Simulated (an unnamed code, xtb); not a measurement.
Isomers of C5H6NOP in order of energy

5 gas-phase structures of C5H6NOP, from a drawn sample of its isomers (lower ones may exist). Each was relaxed with GFN2-xTB; where two conformers were screened, the lower at r2SCAN-D4/def2-SVP is listed:

A. `COC1=PC=NC=C1`, a singlet
B. `COC1=NC=PC=C1`, a singlet
C. `CC(=O)C1=CP=CN1`, a singlet
D. `COC1=NC=CP=C1`, a singlet
E. `COC1=PC=CN=C1`, a singlet

Question: Make a reasoned guess at their ranking by r2SCAN-D4/def2-SVP single-point energy.

Answer: Calculated order at r2SCAN-D4/def2-SVP: C (0.0), D (75.4), B (81.6), A (114.0), E (118.3) kJ/mol.

Energies above the lowest of each column, in kJ/mol; the last columns are at PBE0-D3(BJ)/def2-SVP geometries and were run for some of them only (a dash: not run or not comparable):

```json
{"structure": "C", "GFN2-xTB": "0.0", "HF/STO-3G": "14.7", "r2SCAN-D4/def2-SVP": "0.0", "PBE0-D3(BJ)/def2-SVP": "0.0", "CCSD(T)/def2-SVP + ΔMP2/def2-TZVPP": "0.0"}
{"structure": "D", "GFN2-xTB": "22.1", "HF/STO-3G": "0.0", "r2SCAN-D4/def2-SVP": "75.4", "PBE0-D3(BJ)/def2-SVP": "76.0", "CCSD(T)/def2-SVP + ΔMP2/def2-TZVPP": "68.4"}
{"structure": "B", "GFN2-xTB": "28.2", "HF/STO-3G": "4.3", "r2SCAN-D4/def2-SVP": "81.6", "PBE0-D3(BJ)/def2-SVP": "83.5", "CCSD(T)/def2-SVP + ΔMP2/def2-TZVPP": "–"}
{"structure": "A", "GFN2-xTB": "44.3", "HF/STO-3G": "30.8", "r2SCAN-D4/def2-SVP": "114.0", "PBE0-D3(BJ)/def2-SVP": "–", "CCSD(T)/def2-SVP + ΔMP2/def2-TZVPP": "–"}
{"structure": "E", "GFN2-xTB": "49.7", "HF/STO-3G": "32.2", "r2SCAN-D4/def2-SVP": "118.3", "PBE0-D3(BJ)/def2-SVP": "–", "CCSD(T)/def2-SVP + ΔMP2/def2-TZVPP": "–"}
```

CCSD(T)/def2-SVP + ΔMP2/def2-TZVPP puts C lowest of those it was run on; HF/STO-3G picks D. Some further structures that were screened fall inside this span and aren't listed. Flexible structures stand in one conformer each, not always the lowest. Frequencies (GFN2-xTB) were run for C, D alone. ΔMP2 is the change of the MP2 energy from the smaller to the larger basis.

Over these structures GFN2-xTB departs from r2SCAN-D4/def2-SVP by 19.6 kJ/mol on average once a common shift is removed. The r2SCAN-D4/def2-SVP energy: about 2.2 s on a shared host (unnamed code).

Hardware used for the timed runs behind this: 4 threads of Arm Neoverse V1. The machines were shared, and the unnamed code was a development build.
